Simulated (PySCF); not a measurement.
A species of formula C5H11NO2Si has this rotational fingerprint, computed with PBE0/pcSseg-1 in PySCF (dipole) on a GFN2-xTB geometry, gas phase:

```
Rotational constants : A = 2334, B = 1249, C = 1018 MHz
Dipole components    : |μa| = 1.17 D, |μb| = 1.71 D, |μc| = 0.06 D
Inertial defect      : -124.74 u·Å²
κ                    : -0.65
```

Question: Which structure is it? (One computed conformer of each.)
A. `[CH3:1][O:2][SiH:3]([C:4]#[C:5][CH2:6][NH2:7])[O:8][CH3:9]` with C1–O2–Si3–C4 57°, C5–C6–N7–H -59° and 59°, O2–Si3–O8–C9 -57°
B. `[CH3:1][C@:2]1([O:3][CH:4]=[O:5])[CH2:6][CH2:7][NH:8][SiH2:9]1` with C1–C2–O3–C4 89°, C2–O3–C4–O5 4°, C1–C2–C6–C7 -85°, C2–C6–C7–N8 -40°, C6–C7–N8–Si9 25°, C7–N8–Si9–C2 -3°
C. `[CH2:1]=[CH:2][Si:3]1([NH2:4])[O:5][CH2:6][CH2:7][CH2:8][O:9]1` with C1–C2–Si3–N4 1°, C2–Si3–N4–H 66° and -66°, C2–Si3–O5–C6 -128°, Si3–O5–C6–C7 -24°, O5–C6–C7–C8 61°, C6–C7–C8–O9 -61°
D. `[CH2:1]=[CH:2][C@@H:3]1[CH2:4][CH2:5][O:6][Si@@H:7]([NH2:8])[O:9]1` with C1–C2–C3–C4 -89°, O6–Si7–N8–H 171° and -57°, C2–C3–C4–C5 -63°, C3–C4–C5–O6 -60°, C4–C5–O6–Si7 38°, C5–O6–Si7–N8 -132°
E. `[CH3:1][O:2][C@@H:3]1[C@@H:4]([SiH3:5])[C@H:6]1[C:7]([NH2:8])=[O:9]` with C1–O2–C3–C4 160°, C4–C6–C7–N8 -166°, C6–C7–N8–H 4° and 178°

Answer: B. It is C[C@]1(OC=O)CCN[SiH2]1, an asymmetric top, point group C1. The candidates at the same level (rigid rotor, commonest isotopes):

```csv
SMILES,A (MHz),B (MHz),C (MHz),μa (D),μb (D),μc (D),Δ (u·Å²),point group,rotor
C[C@]1(OC=O)CCN[SiH2]1,2334,1249,1018,1.17,1.71,0.06,-124.74,C1,asymmetric top
CO[SiH](C#CCN)OC,1817,672.8,536.7,0.53,0.81,0.92,-87.77,C1,asymmetric top
CO[C@@H]1[C@@H]([SiH3])[C@H]1C(N)=O,1673,1115,741.8,2.66,4.55,1.05,-74.01,C1,asymmetric top
C=C[C@@H]1CCO[Si@@H](N)O1,2667,1018,871.7,0.60,0.25,0.05,-106.33,C1,asymmetric top
C=C[Si]1(N)OCCCO1,2514,1007,975.3,0.60,0.00,0.27,-184.77,Cs,near-prolate asymmetric top
```

`C=C[Si]1(N)OCCCO1` has B 19 % too low; `C=C[C@@H]1CCO[Si@@H](N)O1` has B 19 % too low; `CO[C@@H]1[C@@H]([SiH3])[C@H]1C(N)=O` has A 28 % too low; `CO[SiH](C#CCN)OC` has C 47 % too low. No structure here is proved a minimum.

Time and hardware: 5 timed runs behind this (PBE0/pcSseg-1 NMR shielding; inputs of 20 atoms) needed 38 to 77 s of wall time each (median 74 s), on one thread of various Arm Neoverse and Intel Xeon processors. The hosts were shared with other jobs.
